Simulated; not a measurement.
Reactions of `C[SiH2]NBCl`.

Gas-phase electronic energies from the program, PBE0-D4/def2-TZVP geometries. CBS: MP2 limit from def2 TZ/QZ plus the TZ coupled-cluster correction, frozen cores. This one scheme is used for every species. Functionals use def2-TZVPP. B3LYP here is the variant with VWN-RPA as its local correlation; programs differ in this. def2 core potentials past Kr. For Te outer-core shells are correlated without core-valence functions, which leaves a few kJ/mol of doubt a bond. One conformer a species, not always the lowest.

| reaction | B2PLYP (kJ/mol) | ωB97M-V (kJ/mol) | B3LYP-D4 (kJ/mol) | r2SCAN-D4 (kJ/mol) |
| --- | --- | --- | --- | --- |
| `C[SiH2]NBCl` + `BNB` → `BN(B)[SiH2]C` + `NBCl` | 20 | 16 | 18 | 17 |
| `C[SiH2]NBCl` + `C[SiH](F)F` → `C[SiH2][SiH](F)F` + `CNBCl` | 148 | 152 | 140 | 145 |
| `C[SiH2]NBCl` → `N[SiH2]CBCl` | 117 | 112 | 114 | 111 |
| `C[SiH2]NBCl` + `OC[TeH]` → `C[SiH2][TeH]` + `OCNBCl` | 2 | -3 | 1 | -1 |
| `C[SiH2]NBCl` + H₂ → `BN[SiH2]C` + HCl | 72 | 75 | 74 | 82 |
| `C[SiH2]NBCl` + `C[SiH](O)O` → `C[SiH2][SiH](O)O` + `CNBCl` | 144 | 149 | 137 | 141 |
| `C[SiH2]NBCl` + `CCS` → `CCSBCl` + `C[SiH2]N` | 47 | 46 | 45 | 39 |
| `C[SiH2]NBCl` + `OC(F)(F)F` → `FC(F)(F)OBCl` + `C[SiH2]N` | 21 | 21 | 22 | 22 |
| `C[SiH2]NBCl` + `CCS` → `CCS[SiH2]C` + `NBCl` | -8 | -11 | -12 | -16 |
| `C[SiH2]NBCl` → `BN(C)[SiH2]Cl` | 68 | 67 | 65 | 73 |

Problem. Give the CCSD(T)/CBS values in the same order. (Estimate.)

Solution. The program gave: 15, 150, 112, 0, 74, 146, 43, 22, -11, 65 kJ/mol.

Largest T1 diagnostic: 0.012, for `FC(F)(F)OBCl`.

Wall times of runs on species here (2 to 15 atoms): PBE0-D4/def2-TZVPP single point (23 runs), 0.05 to 5 s each on 2 to 4 threads, plus one NVIDIA H100 GPU for one of the runs; PBE0-D4/def2-TZVP vibrational analysis (18 runs), 0.15 s to 3.8 min each on 2 to 4 threads. They ran on various AMD EPYC, Arm Neoverse and Intel Xeon processors (where recorded). Some hosts and some GPUs were shared with other jobs. The program was a development build.
